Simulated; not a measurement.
Th2+, configuration [Rn] 5f1 6d0.5 6f0.5 (fractional occupations, a model configuration). Method: Dirac Kohn-Sham, OLYP, spin-unpolarised, spherical densities, finite nucleus; open shells fill j = l - 1/2 first; Fermi nuclear charge, rms radius 5.7848 fm; computed with a radial shooting solver on a logarithmic mesh with Libxc functionals.

Radial electron density D(r) = 4 pi r^2 rho(r):

| r (bohr) | D(r) (e/bohr) |
|---|---|
| 0.001294 | 28.58 |
| 0.001531 | 35.33 |
| 0.001811 | 43.32 |
| 0.002142 | 52.61 |
| 0.002534 | 63.19 |
| 0.002997 | 74.92 |
| 0.003517 | 86.87 |
| 0.004161 | 99.74 |
| 0.004922 | 112.2 |
| 0.005822 | 123.3 |
| 0.006887 | 131.8 |
| 0.008147 | 136.9 |
| 0.009638 | 137.9 |
| 0.0114 | 134.9 |
| 0.01349 | 129.2 |
| 0.01595 | 123.6 |
| 0.01887 | 121.2 |
| 0.02232 | 125.3 |
| 0.02641 | 136.7 |
| 0.03124 | 152.8 |
| 0.03695 | 167.5 |
| 0.04371 | 173.3 |
| 0.05171 | 166.6 |
| 0.06117 | 151.8 |
| 0.07236 | 140.4 |
| 0.0856 | 142.8 |
| 0.1013 | 157.2 |
| 0.1188 | 167.2 |
| 0.1406 | 157.7 |
| 0.1663 | 129.5 |
| 0.1967 | 105.2 |
| 0.2327 | 103.5 |
| 0.2752 | 116.0 |
| 0.3256 | 116.6 |
| 0.3852 | 94.52 |
| 0.4556 | 64.25 |
| 0.539 | 44.66 |
| 0.6376 | 37.82 |
| 0.7542 | 33.78 |
| 0.8922 | 26.56 |
| 1.055 | 18.37 |
| 1.248 | 12.74 |
| 1.477 | 9.713 |
| 1.747 | 7.452 |
| 2.067 | 5.018 |
| 2.445 | 2.754 |
| 2.892 | 1.231 |
| 3.421 | 0.4868 |
| 4.015 | 0.2143 |
| 4.749 | 0.1254 |
| 5.618 | 0.1041 |
| 6.645 | 0.08991 |
| 7.861 | 0.06344 |
| 9.299 | 0.03571 |
| 11 | 0.01527 |
| 13.01 | 0.004367 |
| 15.39 | 0.0007286 |

D(r) has 4 maxima, at r = 0.00919, 0.0434, 0.121, 0.303 bohr, and minima at 0.0187, 0.0765, 0.217 bohr, inside which lie 2.07, 10.90, 30.22 electrons.

Timing: the calculation behind this took 0.31 s on one thread (processor not recorded).
